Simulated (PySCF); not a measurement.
Ga2(mu-H)2(Cl)4 (Cl4Ga2H2), SMILES [Cl][GaH][Cl].[Cl][GaH][Cl] (of the two monomers; the molecule is their bridged dimer), neutral, multiplicity 1. Atoms are numbered in the order given.

```xyz
8

Ga     0.0000     0.0000     1.2668
Ga     0.0000     0.0000    -1.2668
H      1.2045     0.0000     0.0000
Cl     0.0000     1.8807     2.2634
Cl     0.0000    -1.8807     2.2634
H     -1.2045     0.0000     0.0000
Cl     0.0000     1.8807    -2.2634
Cl     0.0000    -1.8807    -2.2634
```
Charge 0, spin multiplicity 1.

Geometry: r2SCAN-D4/def2-SVP. The isomer is the one that the SMILES or the coordinates give; other isomers of the formula were not compared.

The numbers are results of M06-2X/def2-TZVP in PySCF, not measurements.

ESP charges are fitted to the potential on shells at 1.4 to 2.0 van der Waals radii. Atomic charges (e):

```tsv
atom	Mulliken	Löwdin	ESP fit	IAO	meta-Löwdin
Ga1	(withheld)	-0.51	0.36	0.76	0.65
Ga2	(withheld)	-0.51	0.36	0.76	0.65
H3	(withheld)	0.06	0.00	-0.16	-0.09
Cl4	(withheld)	0.22	-0.18	-0.30	-0.28
Cl5	(withheld)	0.22	-0.18	-0.30	-0.28
H6	(withheld)	0.06	0.00	-0.16	-0.09
Cl7	(withheld)	0.22	-0.18	-0.30	-0.28
Cl8	(withheld)	0.22	-0.18	-0.30	-0.28
```

**Question.** What belongs in the gaps? (An estimate is asked for; the answer gives what the named calculation found.)

**Answer.** 
- Ga1, Mulliken: 0.55
- Ga2, Mulliken: 0.55
- H3, Mulliken: -0.08
- Cl4, Mulliken: -0.23
- Cl5, Mulliken: -0.23
- H6, Mulliken: -0.08
- Cl7, Mulliken: -0.23
- Cl8, Mulliken: -0.23
